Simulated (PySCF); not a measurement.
**How the electrostatic solvation energy scales with the dielectric constant**

System: HCl₃Ge (SMILES [Cl][GeH]([Cl])[Cl]), singlet, at a GFN2-xTB geometry. Level: PBE0/6-31G (PySCF). Sums are taken with unrounded values, so a last digit can differ.

IEF-PCM at a fixed geometry gives E(solvent) - E(gas) = -3.92 kcal/mol in dimethylsulfoxide (ε = 46.826). Other solvents: acetonitrile (ε = 35.688), tetrahydrofuran (ε = 7.4257), n-hexane (ε = 1.8819).

Q: Estimate the other solvents by scaling with f(ε) = (ε - 1)/(2ε + 1) (Onsager, for a dipole).

A: f = 0.4842 for dimethylsulfoxide; each estimate is -3.92 × f(ε)/0.4842.
| solvent | f(ε) | estimate (kcal/mol) | IEF-PCM run (kcal/mol) |
|---|---|---|---|
| acetonitrile | 0.4793 | -3.88 | -3.87 |
| tetrahydrofuran | 0.4054 | -3.28 | -3.20 |
| n-hexane | 0.1851 | -1.50 | -1.37 |
The scaling leaves out higher multipoles, the cavity's shape and the solute's polarisation. Cavity and dispersion terms are in neither column.
